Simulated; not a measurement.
MP2, SCS-MP2 and SOS-MP2 from spin components

System: HO, charge -1, singlet, geometry from GFN2-xTB (a state made from the parent by changing its charge) (a gas-phase anion, which may not be bound at this level). Level: MP2/aug-cc-pVDZ run with an electronic-structure code. Sums are taken with unrounded values, so a last digit can differ.

Here is a job for the program.
Input:
```yaml
crystal:
  periodic: [false, false, false]
  atoms:
    - {symbol: O, position_ang: [-0.00000000, -0.00000000, -0.10875415]}
    - {symbol: H, position_ang: [0.00000000, 0.00000000, 0.87003317]}
basis:
  gaussian:
    orbitals: aug-cc-pVDZ
total_charge: -1
magnetization: {spin_polarized: false}
correlation: {method: mp2}
```

It gave an SCF energy of -75.395193 Eh, a same-spin correlation energy of -0.064988 Eh and an opposite-spin one of -0.176809 Eh.

Question: Work out the MP2, SCS-MP2 (6/5 and 1/3) and SOS-MP2 (1.3 and 0) correlation and total energies.

Answer: MP2: -0.176809 + (-0.064988) = -0.241798 Eh, total -75.636990 Eh, as the program printed. SCS-MP2: 1.2 × (-0.176809) + (-0.064988)/3 = -0.233834 Eh, total -75.629027 Eh. SOS-MP2: 1.3 × (-0.176809) = -0.229852 Eh, total -75.625045 Eh. Opposite spins carry 73 % of the MP2 correlation; same-spin pairs are already kept apart by exchange.
